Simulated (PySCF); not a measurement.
**Electron correlation in Po (polonium, neutral)**

[Xe] 4f14 5d10 6s2 6p4, high-spin 3P determinant. All numbers are calculated (PySCF 2.14, a scalar-relativistic core potential, in def2-TZVP with the def2 core potential (60 electrons)). Frozen: 5s2 5p6 5d10; 6 electrons correlated.

MP2 pair energies summed by pair of shells (mhartree):

```csv
pair,energy,share (%)
6p-6p,-34.48,46.5
6s-6p,-33.23,44.8
6s-6s,-6.46,8.7
```

Total MP2 correlation energy: -74.17 mhartree.

Same-spin part -17.32 and opposite-spin part -56.85 mhartree; SCS-MP2 scales them by 1/3 and 6/5 to -73.99 mhartree.

```
  level  correlation energy (mhartree)
   CCSD                         -88.74
    (T)                          -2.45
CCSD(T)                         -91.19
```

Diagnostics: T1 = 0.0068, D1 = 0.0185, largest double amplitude 0.041.

Spin-orbit coupling is strong in this species (close to jj coupling), so the high-spin LS determinant is a model state, not a physical level.

Cost of the coupled-cluster step: 0.62 s of wall time on 1 thread of Intel(R) Xeon(R) 6975P-C (shared host), for 6 correlated electrons.

Spin-orbit coupling is strong in this species, so the high-spin LS determinant is a model state.
